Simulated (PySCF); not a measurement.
C₄H₁₀Sb, charge -1, singlet, at a GFN2-xTB geometry of the parent state (a state made from the parent by changing its charge) (core potentials on Sb) (in this run its highest filled SCF level lies above zero, so its values depend strongly on the basis, on diffuse functions most of all); DF-TPSS/def2-SVP (PySCF).

The PySCF input:
```python
from pyscf import gto, scf, dft

mol = gto.M(
    atom='''
Sb    0.697952    0.220991    0.173244
C    -0.977078   -0.603237    1.351414
C    -1.098396   -2.105552    1.203281
H    -1.889142   -0.111721    1.017637
H    -0.810807   -0.337584    2.393541
H    -0.199554   -2.603068    1.563473
H    -1.247098   -2.383392    0.161315
H    -1.946759   -2.481089    1.775917
C    -0.456196    0.149423   -1.707177
C    -1.425818    1.306315   -1.829834
H    -0.988853   -0.799533   -1.732004
H     0.253810    0.161224   -2.531797
H    -0.894683    2.256602   -1.835081
H    -2.129724    1.314196   -0.999500
H    -1.997810    1.232128   -2.755026
''',
    basis='def2-svp',
    ecp={'Sb': 'def2-svp'},
    charge=-1,
    spin=0,
    verbose=4,
)

mf = dft.RKS(mol)
mf.xc = 'tpss'
mf = mf.density_fit(auxbasis='def2-universal-jkfit')
mf.kernel()
mf.analyze()
```

Output, abridged:

```
PySCF version 2.14.0

[INPUT] verbose = 4
[INPUT] num. atoms = 15
[INPUT] num. electrons = 58
[INPUT] charge = -1
[INPUT] spin (= nelec alpha-beta = 2S) = 0
[INPUT] symmetry False subgroup None
[INPUT] Mole.unit = angstrom
[INPUT] Symbol           X                Y                Z      unit          X                Y                Z       unit  Magmom
[INPUT]  1 Sb     0.697952000000   0.220991000000   0.173244000000 AA    1.318938128092   0.417612465994   0.327383712724 Bohr   0.0
[INPUT]  2 C     -0.977078000000  -0.603237000000   1.351414000000 AA   -1.846409822338  -1.139952718204   2.553802340903 Bohr   0.0
[INPUT]  3 C     -1.098396000000  -2.105552000000   1.203281000000 AA   -2.075667616318  -3.978916621030   2.273871540893 Bohr   0.0
[INPUT]  4 H     -1.889142000000  -0.111721000000   1.017637000000 AA   -3.569960990413  -0.211122092363   1.923055224224 Bohr   0.0
[INPUT]  5 H     -0.810807000000  -0.337584000000   2.393541000000 AA   -1.532203169880  -0.637941304035   4.523136957918 Bohr   0.0
[INPUT]  6 H     -0.199554000000  -2.603068000000   1.563473000000 AA   -0.377102407061  -4.919085603619   2.954535773152 Bohr   0.0
[INPUT]  7 H     -1.247098000000  -2.383392000000   0.161315000000 AA   -2.356673670493  -4.503958127479   0.304841169784 Bohr   0.0
[INPUT]  8 H     -1.946759000000  -2.481089000000   1.775917000000 AA   -3.678841340532  -4.688578700671   3.355996749959 Bohr   0.0
[INPUT]  9 C     -0.456196000000   0.149423000000  -1.707177000000 AA   -0.862085499122   0.282368546711  -3.226096976157 Bohr   0.0
[INPUT] 10 C     -1.425818000000   1.306315000000  -1.829834000000 AA   -2.694405523475   2.468577582411  -3.457885113417 Bohr   0.0
[INPUT] 11 H     -0.988853000000  -0.799533000000  -1.732004000000 AA   -1.868661347455  -1.510898397552  -3.273013206651 Bohr   0.0
[INPUT] 12 H      0.253810000000   0.161224000000  -2.531797000000 AA    0.479631387676   0.304669204707  -4.784402932995 Bohr   0.0
[INPUT] 13 H     -0.894683000000   2.256602000000  -1.835081000000 AA   -1.690705838304   4.264359752146  -3.467800506393 Bohr   0.0
[INPUT] 14 H     -2.129724000000   1.314196000000  -0.999500000000 AA   -4.024595080913   2.483470513999  -1.888781261503 Bohr   0.0
[INPUT] 15 H     -1.997810000000   1.232128000000  -2.755026000000 AA   -3.775313748917   2.328384470408  -5.206244606056 Bohr   0.0

nuclear repulsion = 264.60574395495
number of shells = 64
number of NR pGTOs = 227
number of NR cGTOs = 132
basis = def2-svp
ecp = {'Sb': 'def2-svp'}

******** <class 'pyscf.df.df_jk.DFRKS'> ********
method = DFRKS
initial guess = minao
damping factor = 0
level_shift factor = 0
DIIS = <class 'pyscf.scf.diis.CDIIS'>
diis_start_cycle = 1
diis_space = 8
diis_damp = 0
SCF conv_tol = 1e-09
SCF conv_tol_grad = None
SCF max_cycles = 50
direct_scf = False
XC library pyscf.dft.libxc version 7.1.2
    S. Lehtola, C. Steigemann, M. J. T. Oliveira, and M. A. L. Marques,  SoftwareX 7, 1–5 (2018)
XC functionals = tpss
    J. Tao, J. P. Perdew, V. N. Staroverov, and G. E. Scuseria,  Phys. Rev. Lett. 91, 146401 (2003)
    J. P. Perdew, J. Tao, V. N. Staroverov, and G. E. Scuseria,  J. Chem. Phys. 120, 6898 (2004)
    J. Tao, J. P. Perdew, V. N. Staroverov, and G. E. Scuseria,  Phys. Rev. Lett. 91, 146401 (2003)
    J. P. Perdew, J. Tao, V. N. Staroverov, and G. E. Scuseria,  J. Chem. Phys. 120, 6898 (2004)
radial grids:
    Treutler-Ahlrichs [JCP 102, 346 (1995); DOI:10.1063/1.469408] (M4) radial grids

becke partition: Becke, JCP 88, 2547 (1988); DOI:10.1063/1.454033
pruning grids: <function nwchem_prune>
grids dens level: 3
symmetrized grids: False
atomic radii adjust function: <function treutler_atomic_radii_adjust>
small_rho_cutoff = 0
Set gradient conv threshold to 3.16228e-05
Initial guess from minao.
tot grids = 176512
init E= -373.278560842334
  HOMO = -0.662757136797068  LUMO = -0.580489044729566  gap/eV = 2.23863
cycle= 1 E= -395.746438684466  delta_E= -22.5  |g|= 3.19  |ddm|=   11
  HOMO = 0.27720944344592  LUMO = 0.308811266560493  gap/eV = 0.85993
cycle= 2 E= -329.845162278576  delta_E= 65.9  |g|= 9.27  |ddm|= 71.6
  HOMO = -0.0273793567278116  LUMO = 0.106195608749557  gap/eV = 3.63476
cycle= 3 E= -398.136768118252  delta_E= -68.3  |g|= 1.15  |ddm|= 71.4
  HOMO = 0.0289780570551876  LUMO = 0.133809768191223  gap/eV = 2.85262
cycle= 4 E= -398.210051628111  delta_E= -0.0733  |g|= 1.03  |ddm|= 2.49
  HOMO = 0.058635322502461  LUMO = 0.170904133793298  gap/eV = 3.05499
cycle= 5 E= -398.463233310859  delta_E= -0.253  |g|= 0.365  |ddm|= 1.51
  HOMO = 0.0813300116013096  LUMO = 0.177021944653564  gap/eV = 2.60391
cycle= 6 E= -398.49902172447  delta_E= -0.0358  |g|= 0.182  |ddm|= 0.814
  HOMO = 0.0787530816824535  LUMO = 0.179032345632964  gap/eV = 2.72874
cycle= 7 E= -398.507829297748  delta_E= -0.00881  |g|= 0.0336  |ddm|= 0.211
  HOMO = 0.0780313925570155  LUMO = 0.178518080262096  gap/eV = 2.73438
cycle= 8 E= -398.508101740692  delta_E= -0.000272  |g|= 0.00315  |ddm|= 0.0475
  HOMO = 0.0779577832036011  LUMO = 0.178367554734065  gap/eV = 2.73229
cycle= 9 E= -398.508104148289  delta_E= -2.41e-06  |g|= 0.00139  |ddm|= 0.00955
  HOMO = 0.078129595054703  LUMO = 0.178514247529234  gap/eV = 2.73161
cycle= 10 E= -398.508104997571  delta_E= -8.49e-07  |g|= 0.000228  |ddm|= 0.00515
  HOMO = 0.0781416204497987  LUMO = 0.17851483821779  gap/eV = 2.73129
cycle= 11 E= -398.508105012921  delta_E= -1.54e-08  |g|= 4.03e-05  |ddm|= 0.000506
  HOMO = 0.0781340913447792  LUMO = 0.178509606477739  gap/eV = 2.73136
cycle= 12 E= -398.508105013572  delta_E= -6.51e-10  |g|= 1.07e-05  |ddm|= 0.000168
  HOMO = 0.0781341736645764  LUMO = 0.178509780528895  gap/eV = 2.73136
Extra cycle  E= -398.508105013469  delta_E= 1.03e-10  |g|= 2.1e-05  |ddm|= 4.71e-05
converged SCF energy = -398.508105013469
**** SCF Summaries ****
Total Energy =                        -398.508105013468878
Nuclear Repulsion Energy =             264.605743954949901
One-electron Energy =                -1168.611023205848369
Two-electron Energy =                  505.497174237429590
Two-electron Coulomb Energy =          550.498981691635890
DFT Exchange-Correlation Energy =      -45.001807454206286
HOMO-LUMO gap [eV] =                     2.731359385376731
**** MO energy ****
MO #1   energy= -9.83553441105746  occ= 2
MO #2   energy= -9.83553053935103  occ= 2
MO #3   energy= -9.81661593404272  occ= 2
MO #4   energy= -9.81656314725602  occ= 2
MO #5   energy= -5.26801981002944  occ= 2
MO #6   energy= -3.53148795469183  occ= 2
MO #7   energy= -3.52797114143217  occ= 2
MO #8   energy= -3.51820536819243  occ= 2
MO #9   energy= -0.951356581000964 occ= 2
MO #10  energy= -0.950465249623014 occ= 2
MO #11  energy= -0.941504812442231 occ= 2
MO #12  energy= -0.938508300322565 occ= 2
MO #13  energy= -0.93673082803266  occ= 2
MO #14  energy= -0.527930699865069 occ= 2
MO #15  energy= -0.520405104552914 occ= 2
MO #16  energy= -0.391223692235299 occ= 2
MO #17  energy= -0.382478720942288 occ= 2
MO #18  energy= -0.254240855391016 occ= 2
MO #19  energy= -0.243720911907081 occ= 2
MO #20  energy= -0.231094541180184 occ= 2
MO #21  energy= -0.217912845829549 occ= 2
MO #22  energy= -0.190178390523133 occ= 2
MO #23  energy= -0.163077918620778 occ= 2
MO #24  energy= -0.160733281406187 occ= 2
MO #25  energy= -0.149755178558308 occ= 2
MO #26  energy= -0.144167442277753 occ= 2
MO #27  energy= -0.0473230936985765 occ= 2
MO #28  energy= -0.0108246841244064 occ= 2
MO #29  energy= 0.0781341736645764 occ= 2
MO #30  energy= 0.178509780528895  occ= 0
MO #31  energy= 0.189260492974183  occ= 0
MO #32  energy= 0.219243716023542  occ= 0
MO #33  energy= 0.226370919303743  occ= 0
MO #34  energy= 0.239276738670357  occ= 0
MO #35  energy= 0.245571004318046  occ= 0
MO #36  energy= 0.259527888610037  occ= 0
MO #37  energy= 0.267254059206797  occ= 0

WARN: System has nonzero charge -1; the dipole moment is origin-dependent.
Location of origin: [0. 0. 0.]

Dipole moment(X, Y, Z, Debye): -1.51911, -0.48092, -0.37676
```
